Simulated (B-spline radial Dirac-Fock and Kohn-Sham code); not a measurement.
**Rn³²⁺: eigenvalues, ΔSCF and the reference**

System: Rn³²⁺ in the configuration [Kr] 4d10 4f8.

The density-functional columns are spherical, spin-unpolarised Dirac-Kohn-Sham results without Breit or QED terms: −ε is minus the orbital energy of the initial state and ΔSCF the difference of two total energies. The reference in the last column comes from Dirac-Fock ΔSCF + Breit + QED. All numbers are from a B-spline atomic structure program, in eV; a selection of levels is shown. For the 1s level of heavy atoms much of the gap between ΔSCF and the reference is the Breit and QED part, -581.9 eV here; for other levels the error of the functional can be larger.

| level | LDA −ε | LDA ΔSCF | Dirac-Fock |
| --- | --- | --- | --- |
| 1s | 99388.5 | 100100.1 | 99526.3 |
| 2s | 18982.7 | 19133.5 | 19180.9 |
| 2p1/2 | 18322.1 | 18512.6 | 18457.5 |
| 2p3/2 | 15573.3 | 15730.7 | 15737.6 |
| 3s | 5469.9 | 5527.4 | 5590.0 |
| 3p1/2 | 5168.3 | 5229.3 | 5266.4 |
| 3p3/2 | 4543.1 | 4598.3 | 4641.0 |
| 3d3/2 | 4049.3 | 4113.0 | 4124.0 |
| 3d5/2 | 3918.1 | 3979.8 | 3995.0 |
| 4s | 2060.3 | 2091.3 | 2125.7 |
| 4p1/2 | 1926.3 | 1957.5 | 1981.3 |
| 4p3/2 | 1754.7 | 1783.9 | 1809.2 |
| 4d3/2 | 1537.0 | 1566.6 | 1575.1 |
| 4d5/2 | 1503.3 | 1532.3 | 1541.7 |
| 4f | 1219.5 | 1250.0 | 1248.2 |

Values without a named source are computed, but for edge energies of neutral atoms, which are taken from tables.
